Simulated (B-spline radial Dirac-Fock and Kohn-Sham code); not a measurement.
# Characteristic X-ray lines: Es⁵⁴⁺

System: Es⁵⁴⁺, [Kr] 4d9.

The run's input, task.json:

```json
{"items": [{
  "Z": 99,
  "q": 54,
  "cfg": [[1, 0, 2], [2, 0, 2], [2, 1, 6], [3, 0, 2], [3, 1, 6], [3, 2, 10], [4, 0, 2], [4, 1, 6], [4, 2, 9]],
  "A": 252,
  "rrms": 5.8505,
  "do": ["binding"]
}]}
```

Command: `python xray_run.py task.json out`

Method: Dirac-Fock ΔSCF + Breit + QED. Computed with a B-spline atomic structure program. A line energy is the difference of two single-hole energies; the list is a selection of electric-dipole transitions between resolved j subshells. Correlation energy is missing from these numbers.

```csv
line,energy (eV),wavelength (Å)
Kβ2' (K-N3),137481.3,0.090183
Kβ2'' (K-N2),137057.1,0.090462
Kβ1 (K-M3),133208.4,0.093075
Kβ3 (K-M2),131883.2,0.094011
Kα1 (K-L3),118013.5,0.10506
Kα2 (K-L2),112531.4,0.11018
Lγ3 (L1-N3),25877.2,0.47912
Lγ2 (L1-N2),25453.0,0.48711
Lγ5 (L2-N1),24333.6,0.50952
Lβ3 (L1-M3),21604.3,0.57389
Lβ1 (L2-M4),21304.5,0.58196
Lβ4 (L1-M2),20279.1,0.61139
Lη (L2-M1),18936.9,0.65472
Lβ6 (L3-N1),18851.5,0.65769
Lα2 (L3-M4),15822.4,0.78360
Lℓ (L3-M1),13454.8,0.92149
Mζ2 (M4-N2),3221.1,3.8491
```
